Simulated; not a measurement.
Program: an electronic-structure code. Geometries: PBE0-D4/def2-TZVP. ΔE: electronic, gas phase. CCSD(T)/CBS is the MP2 limit (def2-TZVPP, def2-QZVPP) plus CCSD(T) − MP2 in def2-TZVPP, frozen cores. This one scheme is used for every species. DFT in def2-TZVPP. HSE06 is defined as in plane-wave codes. Each species was taken in one conformer, which may not be the lowest.

Reaction (ligand exchange at the Si–N bond): `N[Si]([SiH3])(Cl)Cl` + CH₃OH → `CO[Si]([SiH3])(Cl)Cl` + NH₃

```
             level  ΔE (kJ/mol)
         r2SCAN-D4        -51.8
           PBE0-D4        -47.1
          HSE06-D4        -46.9
     HF/def2-TZVPP        -52.3
   CCSD/def2-TZVPP        -52.5
    MP2/def2-QZVPP        -53.3
SCS-MP2/def2-QZVPP        -53.3
    CCSD/CBS(def2)        -51.5
```

**Question.** What does CCSD(T)/CBS give? (Estimate.)

**Answer.** The program gave: -52.3 kJ/mol. The listed levels differ from it by 0.5, 5.2, 5.4, 0.0, -0.2, -1.0, -1.0, 0.8 kJ/mol.

Largest T1 diagnostic among the species: 0.011.

The D4 term adds −3.9 kJ/mol with B3LYP and −2.4 kJ/mol with PBE0; it sums over pairs of atoms, weighted by their polarisabilities, and B3LYP, whose exchange is more repulsive, gets the larger term. Leaving LDA and LC-ωPBE aside and taking each functional with its dispersion term where it has one, the values, not all of them listed here, spread over 7.5 kJ/mol, from BHLYP-D4 to HSE06-D4.

CCSD(T)/CBS has its own doubt, a few kJ/mol and more with outer-core shells, so smaller differences from it don't rank the levels.

B3LYP here is the variant with VWN-RPA as its local correlation; programs differ in this.

Wall-clock times of runs on species here (4 to 12 atoms): PBE0-D4/def2-TZVPP single point (4 runs), 0.46 to 19 s each on 2 to 4 threads; CCSD(T)/def2-QZVPP single point (2 runs), 10 to 87 s each on 2 threads. They ran on AMD EPYC 7R13 or Arm Neoverse V1 (where recorded). Some hosts were shared, and the program was a development build.
